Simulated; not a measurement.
Reactions of C$_{4}$H$_{11}$GaO (`C[C](C)([GaH2])CO`).

Computed with an electronic-structure code on PBE0-D4/def2-TZVP structures; ΔE is electronic, products minus reactants. CCSD(T)/CBS is the MP2 limit (def2-TZVPP, def2-QZVPP) plus CCSD(T) − MP2 in def2-TZVPP, frozen cores. This one scheme is used for every species. For Ga outer-core shells are correlated without core-valence functions, which leaves a few kJ/mol of doubt a bond. Scalar relativity is left out up to krypton. One conformer a species, not always the lowest. Close contacts that the SMILES don't draw, and that count in the energies: O···Ga 2.22 Å in `C[C](C)([GaH2])CO`.

(1) Order these by ΔE at CCSD(T)/CBS, lowest first. (Estimate.)
A. `C[C](C)([GaH2])CO` + ethane → `[CH3][GaH2]` + `CC(C)(C)CO`
B. `C[C](C)([GaH2])CO` + PH₃ → `[PH2][GaH2]` + `CC(C)CO`
C. `C[C](C)([GaH2])CO` + `CN1BC1` → `[GaH2][N]1BC1` + `CC(C)(C)CO`
D. `C[C](C)([GaH2])CO` + H₂S → `[SH][GaH2]` + `CC(C)CO`
E. `C[C](C)([GaH2])CO` + `CC(C)C` → `CC(C)(C)CO` + `C[CH](C)[GaH2]`
F. `C[C](C)([GaH2])CO` + dimethylamine → `C[N](C)[GaH2]` + `CC(C)CO`
G. `C[C](C)([GaH2])CO` + ethanol → `CCO[C](C)(C)[GaH2]` + CH₃OH
H. `C[C](C)([GaH2])CO` + H₂ → `C[CH](C)[GaH2]` + CH₃OH

Largest T1 diagnostic: 0.015, for `C[N](C)[GaH2]`.

## Answers

(1) D (-23.4 kcal/mol), C (-21.0 kcal/mol), F (-13.1 kcal/mol), B (-10.3 kcal/mol), H (-1.8 kcal/mol), A (+0.8 kcal/mol), E (+7.0 kcal/mol), G (+17.5 kcal/mol).

Wall times of runs on species here (2 to 20 atoms): PBE0-D4/def2-TZVPP single point (19 runs), 0.05 to 4.4 s each on 2 to 4 threads, plus one NVIDIA H100 GPU for 3 of the runs; PBE0-D4/def2-TZVP vibrational analysis (15 runs), 0.15 s to 3.1 min each on 2 to 4 threads. They ran on various AMD EPYC, Arm Neoverse and Intel Xeon processors (where recorded). Some hosts and some GPUs were shared, and the program was a development build.
